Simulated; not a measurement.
A basis-limit estimate, worked out

An elementary step of C3H9NSi, closed shell (CH₆Si ([CH3][SiH3]) + C₂H₃N (CC#N) → C₃H₉NSi (CC(C)=N[SiH3]); bonds formed: Si1–N6, C2–C7; bonds broken: Si1–C2). “Start” is the structure reached by relaxing down from the saddle towards the reactants; PBE0-D4/def2-TZVP structures. The saddle:

Si1  (-1.478, -0.230, 1.297)
C2  (0.541, -0.962, 0.547)
H3  (-2.708, -0.580, 0.541)
H4  (-1.433, -1.317, 2.338)
H5  (-1.557, 0.993, 2.138)
N6  (-0.852, 0.903, -0.264)
C7  (0.202, 0.605, -0.736)
C8  (1.220, 0.886, -1.749)
H9  (-0.232, -1.294, -0.129)
H10  (1.162, -1.788, 0.900)
H11  (0.685, -0.066, 1.130)
H12  (0.923, 1.750, -2.348)
H13  (2.179, 1.083, -1.269)
H14  (1.348, 0.017, -2.397)
(Å)

Program: an electronic-structure code. Basis: def2-TZVPP and def2-QZVPP. Cores are frozen in the correlated methods.

Energies in eV:

| quantity | saddle | start |
| --- | --- | --- |
| Hartree–Fock, triple zeta (X = 3) | -12575.31056 | -12579.82022 |
| Hartree–Fock, quadruple zeta (X = 4) | -12575.77701 | -12580.27848 |
| MP2 correlation, X = 3 | -23.97476 | -22.73793 |
| MP2 correlation, X = 4 | -25.46806 | -24.21387 |
| CCSD(T) correlation, X = 3 | -26.29356 | -25.17874 |

**Question.** Work out the barrier at the basis limit: extrapolate Hartree–Fock as E(X) = E∞ + A exp(−7.88 √X) and the MP2 correlation as E(X) = E∞ + B X^−2.97 (the exponents that Neese and Valeev fitted for def2-TZVPP and QZVPP), then add CCSD(T) − MP2 in triple zeta.

**Answer.** Each step is linear, so take the differences first (saddle − start): Hartree–Fock 4.50966 (X = 3) and 4.50147 (X = 4); MP2 correlation -1.23683 and -1.25419; CCSD(T) correlation -1.11482.
Two points give E∞ = E(4) + w [E(4) − E(3)], with w = 1/(exp(7.88 (2 − √3)) − 1) = 0.1377 for Hartree–Fock and w = 1/((4/3)^2.97 − 1) = 0.7407 for the correlation.
Hartree–Fock: 4.50147 + 0.1377 × (-0.00819) = 4.5003 eV.
MP2 correlation: -1.25419 + 0.7407 × (-0.01736) = -1.2670 eV.
CCSD(T) − MP2: -1.11482 − (-1.23683) = 0.1220 eV.
Sum: 4.5003 + (-1.2670) + 0.1220 = 3.3553 eV, or 77.37 kcal/mol. Plain CCSD(T) in triple zeta gives 3.3948 eV, so the larger basis shifts the result by -0.0395 eV.

T1 diagnostic: at most 0.015.

Labels in which every atom is bracketed show which atoms are joined, not bond orders.

For scale, one of the runs: CCSD(T)/def2-TZVPP, 292 basis functions, launched by `dft run in.yaml --threads 8 --pin off --events-out ev --progress --plain --max-ram 19148MiB`. The run took 89 s on 8 CPU threads of an Intel Xeon Platinum 8488C (shared host), with 9.4 GiB of host memory at its peak.
